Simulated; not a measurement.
`C=CB(C)BCl` + `OC(F)Cl` → `C=CB(C)Cl` + `OC(F)BCl`  (formal exchange of groups at a B–B bond)

Gas-phase electronic energies from the program, PBE0-D4/def2-TZVP geometries. CBS: MP2 limit from def2 TZ/QZ plus the TZ coupled-cluster correction, frozen cores. Functionals use def2-TZVPP. B3LYP here is the variant with VWN-RPA as its local correlation; programs differ in this. One conformer a species, not always the lowest.

| level | ΔE (kJ/mol) | difference from CCSD(T)/CBS |
| --- | --- | --- |
| PBE-D4 | -136.9 | 12.5 |
| PBE0-D4 | -141.2 | 8.2 |
| ωB97X-V | -146.1 | 3.3 |
| ωB97M-V | -150.0 | -0.6 |
| B2PLYP | -150.3 | -0.9 |
| r2SCAN | -143.1 | 6.3 |
| PBE0 | -141.8 | 7.6 |
| B3LYP | -146.1 | 3.3 |
| HF/def2-TZVPP | -155.2 | -5.8 |
| MP2/def2-TZVPP | -155.3 | -5.9 |
| CCSD/def2-TZVPP | -151.4 | -2.0 |
| CCSD(T)/def2-TZVPP | -150.0 | -0.6 |
| HF/def2-QZVPP | -154.3 | -4.9 |
| MP2/def2-QZVPP | -154.6 | -5.2 |
| SCS-MP2/def2-QZVPP | -153.3 | -3.9 |
| HF/CBS(def2) | -154.2 | -4.8 |
| CCSD(T)/CBS | -149.4 | 0 |

Largest T1 diagnostic among the species: 0.013.

From PBE to PBE0 (25 % exact exchange), in def2-TZVPP and without D4, ΔE moves by −4.3 kJ/mol.

CCSD(T)/CBS has its own doubt, a few kJ/mol and more with outer-core shells, so smaller differences from it don't rank the levels.

Wall times of runs on species here (6 to 13 atoms): PBE-D4/def2-TZVPP single point (4 runs), 1.5 to 3.4 s each; B97M-V/def2-TZVPP single point (3 runs), 5.5 to 11 s each; MP2/def2-QZVPP single point (4 runs), 8.5 to 46 s each; CCSD(T)/def2-TZVPP single point (4 runs), 29 s to 14 min each. They ran on 2 to 4 threads of Arm Neoverse V2. The hosts were shared with other jobs. The program was a development build.
